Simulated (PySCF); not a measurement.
Computed vibrations of [Gd(CN)2]+

[Gd(CN)2]+ (singlet in the valence; each metal's 4f electrons, 7 of them, lie in its core potential, out of spins and levels). PySCF 2.14.0, RKS PBE0, Gd lcecp-1-SVP with ECP53, C def2-SVP, N def2-SVP; non-relativistic Hamiltonian with scalar-relativistic core potentials where named; density fitting; no spin-orbit coupling. Central differences of gradients.

```xyz
5

Gd    0.0000    0.0000   -0.4001
C     1.8695    0.0000    0.8917
N     2.8715    0.0000    1.4922
C    -1.8695    0.0000    0.8917
N    -2.8715    0.0000    1.4922
```

Run from Python with OMP_NUM_THREADS=2. Where DIIS fails, smearing, a level shift and second-order steps follow.
It took 22 s on 2 threads of Intel(R) Xeon(R) 6975P-C (Granite Rapids), on a shared host.

Question: What are the harmonic wavenumbers and infrared intensities?

Answer: Modes are labelled in C2v; negative numbers are unstable modes, those under 60 cm⁻¹ near the noise; a finer grid moves soft modes by up to 10 cm⁻¹.
```
cm⁻¹  km/mol  symmetry
  45     8.5        a1
 121     8.5        b1
 124     0.0        a2
 137     3.2        b2
 199     2.0        a1
 411    38.1        a1
 411   131.2        b2
2269   343.6        b2
2275    90.7        a1
```

Question: Is this a minimum?

Answer: Yes, within the noise of the softest modes. Ideal gas at 298.15 K and 1 bar: S = 379.3 J/(mol K), Cp = 85.6 J/(mol K), H − H(0 K) = 20.6 kJ/mol (rigid rotor, harmonic modes, spin degeneracy alone, that of the 4f electrons in the core included; the modes under 60 cm⁻¹ make these uncertain).

An lcecp potential fixes the number of 4f electrons, so in runs with it no electron can move into or out of that shell.
